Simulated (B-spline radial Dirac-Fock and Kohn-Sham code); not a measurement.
Magnetic form factor of the 5f shell of Th³⁺

System: the Th³⁺ ion in the configuration [Rn] 5f1.

These are calculated numbers from a radial B-spline solver; the model is relativistic Hartree-Fock (Dirac-Fock) wave functions, averaged over the configuration. ⟨j_K⟩ is the integral of the 5f radial density with the spherical Bessel function j_K(4πsr), s = sin θ/λ.

Hund's rules give S = 1/2, L = 3, J = 5/2 for 5f1, so g = 0.857, and the dipole approximation is F = ⟨j0⟩ + C₂⟨j2⟩ with C₂ = (2 − g)/g = 1.333.

| s (Å⁻¹) | ⟨j0⟩ | ⟨j2⟩ | ⟨j4⟩ | ⟨j6⟩ | F (dipole) |
| --- | --- | --- | --- | --- | --- |
| 0 | 1.0000 | 0.0000 | 0.0000 | 0.0000 | 1.0000 |
| 0.05 | 0.9472 | 0.0208 | 0.0002 | 0.0000 | 0.9750 |
| 0.06 | 0.9251 | 0.0294 | 0.0004 | 0.0000 | 0.9642 |
| 0.07 | 0.8997 | 0.0391 | 0.0008 | 0.0000 | 0.9517 |
| 0.08 | 0.8714 | 0.0497 | 0.0013 | 0.0000 | 0.9376 |
| 0.1 | 0.8076 | 0.0728 | 0.0030 | 0.0001 | 0.9047 |
| 0.12 | 0.7369 | 0.0972 | 0.0056 | 0.0002 | 0.8666 |
| 0.15 | 0.6246 | 0.1328 | 0.0118 | 0.0008 | 0.8017 |
| 0.18 | 0.5125 | 0.1637 | 0.0206 | 0.0019 | 0.7309 |
| 0.22 | 0.3749 | 0.1934 | 0.0353 | 0.0048 | 0.6328 |
| 0.27 | 0.2334 | 0.2101 | 0.0557 | 0.0107 | 0.5135 |
| 0.32 | 0.1294 | 0.2071 | 0.0747 | 0.0188 | 0.4054 |
| 0.39 | 0.0386 | 0.1814 | 0.0940 | 0.0319 | 0.2805 |
| 0.48 | -0.0126 | 0.1336 | 0.1039 | 0.0475 | 0.1656 |
| 0.58 | -0.0228 | 0.0825 | 0.0988 | 0.0590 | 0.0872 |
| 0.71 | -0.0100 | 0.0348 | 0.0789 | 0.0637 | 0.0364 |
| 0.86 | 0.0075 | 0.0064 | 0.0517 | 0.0583 | 0.0160 |
| 1.05 | 0.0176 | -0.0036 | 0.0243 | 0.0436 | 0.0127 |
| 1.28 | 0.0162 | -0.0006 | 0.0060 | 0.0253 | 0.0154 |
| 1.56 | 0.0085 | 0.0056 | -0.0008 | 0.0099 | 0.0159 |

Radial moments of the shell: ⟨r²⟩ = 2.958, ⟨r⁴⟩ = 17.46, ⟨r⁶⟩ = 181.9 in powers of bohr.
